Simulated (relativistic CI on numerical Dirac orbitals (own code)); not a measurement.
Electric-dipole transitions in Og48+

These numbers are calculated, not measured: Dirac-Coulomb-Breit CI, separate exchange-only KLI orbitals for each configuration, model QED, unscaled Slater integrals (own radial code, finite nucleus).

Configuration list (outside the closed core [Kr] 4d10 4f14): 5s²5p⁶5d², 5s²5p⁶5d5f, 5s²5p⁵5d³, 5s²5p⁶5d5g, 5s²5p⁶5d6s, 5s²5p⁵5d²5f, 5s5p⁶5d³, 5s²5p⁶5f6s, 5s²5p⁵5d²5g, 5s²5p⁶5d6p, 5s²5p⁶5f5g, 5s5p⁶5d²5f, 5s²5p⁶5f², 5s²5p⁵5f³, 5s²5p⁶6s², 5s²5p⁵5f6s². Double excitations out of closed p, d and f shells are left out; levels of such configurations are missing from the list, as are those of other unlisted configurations, and high levels can miss mixing partners. These lack a partner that the ground configuration has and come out too high: 5s²5p⁵5d²5g, 5s5p⁶5d²5f.

| λ vac (nm) | Lower | Upper | A (s⁻¹) | gf | Branching (%) |
| --- | --- | --- | --- | --- | --- |
| 2.6384 | 5s²5p⁶5d² ³F2 [1] | 5s²5p⁶5d6p ³D°1 [107] | 5.29e+12 | 1.66e+00 | 67.5 |
| 2.6583 | 5s²5p⁶5d² ³F2 [1] | 5s²5p⁶5d6p ³F°2 [106] | 3.05e+12 | 1.61e+00 | 98.8 |
| 2.6663 | 5s²5p⁶5d² ¹G4 [6] | 5s²5p⁶5d6p ³F°3 [155] | 3.81e+12 | 2.85e+00 | 62.8 |
| 3.9236 | 5s²5p⁶5d² ³F2 [1] | 5s²5p⁶5d5f ³G°3 [61] | 7.46e+12 | 1.20e+01 | 98.4 |
| 3.9925 | 5s²5p⁶5d² ³F3 [3] | 5s²5p⁶5d5f ³F°3 [86] | 2.72e+12 | 4.55e+00 | 45.4 |
| 3.9972 | 5s²5p⁶5d² ³F3 [3] | 5s²5p⁶5d5f ³G°4 [85] | 4.02e+12 | 8.67e+00 | 67.0 |
| 4.0155 | 5s²5p⁶5d² ³P0 [2] | 5s²5p⁶5d5f ³D°1 [62] | 4.72e+12 | 3.43e+00 | 87.4 |
| 4.0172 | 5s²5p⁶5d² ³P2 [4] | 5s²5p⁶5d5f ³D°2 [87] | 3.11e+12 | 3.77e+00 | 61.4 |
| 4.0221 | 5s²5p⁶5d² ³P1 [5] | 5s²5p⁶5d5f ³P°1 [91] | 4.01e+12 | 2.92e+00 | 74.5 |
| 4.0262 | 5s²5p⁶5d² ¹G4 [6] | 5s²5p⁶5d5f ¹H°5 [90] | 5.38e+12 | 1.44e+01 | 99.2 |
| 4.0331 | 5s²5p⁵5d³ ³F°3 [13] | 5s²5p⁵5d²5f ³G4 [136] | 4.38e+12 | 9.61e+00 | 95.5 |
| 4.0351 | 5s²5p⁶5d² ³P1 [5] | 5s²5p⁶5d5f ³D°2 [87] | 1.53e+12 | 1.87e+00 | 30.2 |
| 4.0396 | 5s²5p⁶5d² ³P2 [4] | 5s²5p⁶5d5f ³F°3 [86] | 3.14e+12 | 5.38e+00 | 52.4 |
| 4.0423 | 5s²5p⁵5d³ ⁵D°1 [11] | 5s²5p⁵5d²5f ⁵F2 [128] | 3.70e+12 | 4.53e+00 | 86.0 |
| 4.0487 | 5s²5p⁵5d³ ³F°3 [13] | 5s²5p⁵5d²5f ³G3 [131] | 2.96e+12 | 5.09e+00 | 72.7 |
| 4.0571 | 5s²5p⁵5d³ ³D°2 [10] | 5s²5p⁵5d²5f ³F3 [124] | 3.09e+12 | 5.33e+00 | 82.6 |
| 4.0660 | 5s²5p⁶5d² ¹G4 [6] | 5s²5p⁶5d5f ³G°4 [85] | 1.97e+12 | 4.40e+00 | 32.9 |
| 4.0713 | 5s²5p⁵5d³ ³D°2 [10] | 5s²5p⁵5d²5f ³D2 [123] | 2.22e+12 | 2.76e+00 | 69.8 |
| 4.0817 | 5s²5p⁵5d³ ⁵G°4 [16] | 5s²5p⁵5d²5f ⁵G4 [195] | 1.44e+12 | 3.24e+00 | 49.2 |
| 4.1038 | 5s²5p⁶5d² ³F2 [1] | 5s²5p⁶5d5f ³F°2 [44] | 3.53e+12 | 4.45e+00 | 99.9 |
| 4.1422 | 5s²5p⁵5d³ ⁵F°3 [14] | 5s²5p⁵5d²5f ³F4 [172] | 1.32e+12 | 3.06e+00 | 68.8 |
| 4.4453 | 5s²5p⁶5d² ³F3 [3] | 5s²5p⁵5d³ ¹F°3 [77] | 7.38e+11 | 1.53e+00 | 20.5 |
| 4.5055 | 5s²5p⁶5d² ³F4 [7] | 5s²5p⁵5d³ ³F°4 [97] | 4.42e+12 | 1.21e+01 | 99.7 |
| 4.5111 | 5s²5p⁶5d² ¹D2 [8] | 5s²5p⁵5d³ ³D°3 [100] | 3.61e+12 | 7.70e+00 | 79.5 |
| 4.5171 | 5s²5p⁶5d² ¹D2 [8] | 5s²5p⁵5d³ ¹P°1 [99] | 3.53e+12 | 3.24e+00 | 93.2 |
| 4.5187 | 5s²5p⁶5d² ³F3 [3] | 5s²5p⁵5d³ ¹G°4 [74] | 5.95e+11 | 1.64e+00 | 17.9 |
| 4.5228 | 5s²5p⁶5d² ³P2 [4] | 5s²5p⁶5d5f ³P°2 [76] | 1.54e+12 | 2.35e+00 | 42.3 |
| 4.5228 | 5s²5p⁶5d² ¹S0 [9] | 5s²5p⁵5d³ ¹P°1 [101] | 3.82e+12 | 3.51e+00 | 81.6 |
| 4.5306 | 5s²5p⁶5d² ¹G4 [6] | 5s²5p⁵5d³ ¹F°3 [77] | 2.81e+12 | 6.06e+00 | 78.3 |
| 4.5400 | 5s²5p⁶5d² ³F4 [7] | 5s²5p⁶5d5f ³G°5 [96] | 3.75e+12 | 1.28e+01 | 97.2 |
| 4.5455 | 5s²5p⁶5d² ³P1 [5] | 5s²5p⁶5d5f ³P°2 [76] | 1.48e+12 | 2.28e+00 | 40.7 |
| 4.5504 | 5s²5p⁶5d² ³P2 [4] | 5s²5p⁵5d³ ³S°1 [75] | 2.13e+12 | 1.98e+00 | 55.8 |
| 4.5506 | 5s²5p⁶5d² ¹D2 [8] | 5s²5p⁶5d5f ¹D°2 [98] | 3.54e+12 | 5.50e+00 | 99.2 |
| 4.5536 | 5s²5p⁶5d² ³F3 [3] | 5s²5p⁵5d³ ³D°2 [73] | 1.86e+12 | 2.89e+00 | 58.1 |
| 4.5543 | 5s²5p⁶5d² ³F4 [7] | 5s²5p⁵5d³ ³D°3 [95] | 2.65e+12 | 5.77e+00 | 83.8 |
| 4.5570 | 5s²5p⁶5d² ³F3 [3] | 5s²5p⁶5d5f ³F°3 [72] | 1.34e+12 | 2.91e+00 | 41.6 |
| 4.6067 | 5s²5p⁶5d² ³F2 [1] | 5s²5p⁵5d³ ³D°1 [34] | 2.48e+12 | 2.37e+00 | 86.9 |
| 4.6068 | 5s²5p⁶5d² ¹G4 [6] | 5s²5p⁵5d³ ¹G°4 [74] | 2.73e+12 | 7.81e+00 | 82.0 |
| 4.6185 | 5s²5p⁶5d² ³P2 [4] | 5s²5p⁶5d5f ³F°3 [72] | 1.38e+12 | 3.10e+00 | 43.0 |
| 4.6387 | 5s²5p⁶5d² ³P1 [5] | 5s²5p⁵5d³ ³D°2 [73] | 1.17e+12 | 1.89e+00 | 36.6 |
| 4.6845 | 5s²5p⁶5d² ³F3 [3] | 5s²5p⁵5d³ ³G°4 [65] | 1.32e+12 | 3.92e+00 | 93.5 |
| 4.6972 | 5s²5p⁶5d² ³F2 [1] | 5s²5p⁵5d³ ³F°2 [33] | 1.43e+12 | 2.36e+00 | 98.5 |
| 4.7064 | 5s²5p⁶5d² ¹G4 [6] | 5s²5p⁶5d5f ³H°5 [69] | 1.29e+12 | 4.70e+00 | 99.7 |
| 4.7824 | 5s²5p⁶5d² ³F2 [1] | 5s²5p⁵5d³ ³G°3 [31] | 8.19e+11 | 1.97e+00 | 96.5 |
| 4.8180 | 5s²5p⁵5d³ ⁵F°3 [14] | 5s²5p⁵5d²5f ³F4 [126] | 9.20e+11 | 2.88e+00 | 61.9 |

Terms are leading LS components. Brackets give the number of a level in order of energy, since labels repeat. The list gives strong lines, with weight on those to low levels, without lines whose two gauges differ by over a factor of 2.5, among the lowest 200 of 1665 levels, so that lines to higher ones, which can be the strongest, are missing. Levels whose partners in the same complex of configurations lie outside the list can be far off, and so can their lines. Rates are taken at the computed energies, electric ones in the length gauge.

At this charge energies of transitions that change n are usually good to better than 1 %, and those within a shell (Δn = 0) to a few per cent.

LS names give the leading component of a level, which can be under half, so a name can repeat, a term be missing and a line seem to break the LS rules.

The run behind this took 1.3 s on one thread of Intel Xeon 6975P-C (Granite Rapids). The host was shared with other jobs, which can slow a run.
